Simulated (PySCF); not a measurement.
Job file and geometry (Å, from GFN2-xTB) of an NMR shielding run on SMILES [GeH3][c]1ccco1, C$_{4}$H$_{6}$GeO, PySCF 2.14.0, density-fitted response routines, GIAO PBE0/pcSseg-1 NMR shielding, non-relativistic, gas phase; density fitting, a coarse starting grid and PySCF grid level 2 are the driver's defaults:

```
$ OMP_NUM_THREADS=1 python probes_run.py task.json out

{"job": {"kind": "nmr", "xc": "PBE0", "basis": "pcSseg-1"}, "charge": 0, "multiplicity": 1}
Ge     2.161623     0.051336    -0.229707
C      0.246977     0.011730    -0.004801
C     -0.611358    -0.073235     1.054929
C     -1.917876    -0.068136     0.515867
C     -1.761916     0.019621    -0.832937
O     -0.463830     0.067667    -1.156318
H      2.477768     0.853847    -1.442802
H      2.713470    -1.325273    -0.409661
H      2.808801     0.656082     0.969025
H     -0.337995    -0.130022     2.090177
H     -2.841613    -0.122433     1.055636
H     -2.472852     0.058131    -1.635436
```

Q: Write the output of this run.

A: 
```
coarse grid: 48152 points
cycle   1  E = -2307.3755515552  dE =  4.269e-01  |g| = 9.212e-01  |ddm| = 3.417e+00
cycle   2  E = -2307.3462282916  dE =  2.932e-02  |g| = 9.600e-01  |ddm| = 9.400e-01
cycle   3  E = -2307.4447491440  dE = -9.852e-02  |g| = 1.239e-01  |ddm| = 5.652e-01
cycle   4  E = -2307.4467650607  dE = -2.016e-03  |g| = 6.114e-02  |ddm| = 8.496e-02
cycle   5  E = -2307.4473157284  dE = -5.507e-04  |g| = 1.164e-02  |ddm| = 3.950e-02
cycle   6  E = -2307.4473418621  dE = -2.613e-05  |g| = 5.419e-03  |ddm| = 1.456e-02
cycle   7  E = -2307.4473490043  dE = -7.142e-06  |g| = 4.924e-04  |ddm| = 4.654e-03
final grid: 101312 points
cycle   8  E = -2307.4473640083  dE =  3.284e-08  |g| = 6.455e-04  |ddm| = 1.473e-03
cycle   9  E = -2307.4473638084  dE =  1.999e-07  |g| = 1.107e-03  |ddm| = 1.429e-03
cycle  10  E = -2307.4473641057  dE = -2.974e-07  |g| = 1.201e-04  |ddm| = 9.591e-04
cycle  11  E = -2307.4473641086  dE = -2.812e-09  |g| = 2.219e-05  |ddm| = 9.418e-05
cycle  12  E = -2307.4473641086  dE = -8.231e-11  |g| = 7.018e-06  |ddm| = 1.929e-05
converged SCF energy = -2307.4473641086

GIAO shielding tensors (ppm)
atom      isotropic    diamagn.    paramagn.     s11        s22        s33       span
  0 Ge    1593.079    2753.532   -1160.453   1539.551   1564.690   1674.996    135.445
  1 C       34.294     259.279    -224.985    -36.823     34.884    104.821    141.644
  2 C       58.925     253.967    -195.042    -41.772     63.247    155.301    197.073
  3 C       69.908     256.460    -186.552    -18.528     65.257    162.995    181.523
  4 C       34.253     251.535    -217.282    -43.940     38.424    108.274    152.214
  5 O       11.328     398.352    -387.025   -127.791    -88.564    250.338    378.128
  6 H       27.612      28.050      -0.438     20.507     23.177     39.152     18.645
  7 H       27.556      27.993      -0.438     21.178     22.158     39.331     18.153
  8 H       27.677      28.299      -0.622     20.629     23.096     39.307     18.679
  9 H       24.659      32.672      -8.012     22.203     23.910     27.865      5.663
 10 H       24.992      31.372      -6.380     23.094     25.652     26.228      3.134
 11 H       23.885      30.018      -6.133     21.075     24.649     25.931      4.856
```

Relativistic effects, spin–orbit coupling among them, are left out; they matter for Ge and for the light atoms bonded to it.

Size and cost of the density-fitted run: 156 basis functions, 24 s wall time on 1 thread of an Arm Neoverse V2, shared host; peak memory 0.69 GiB.
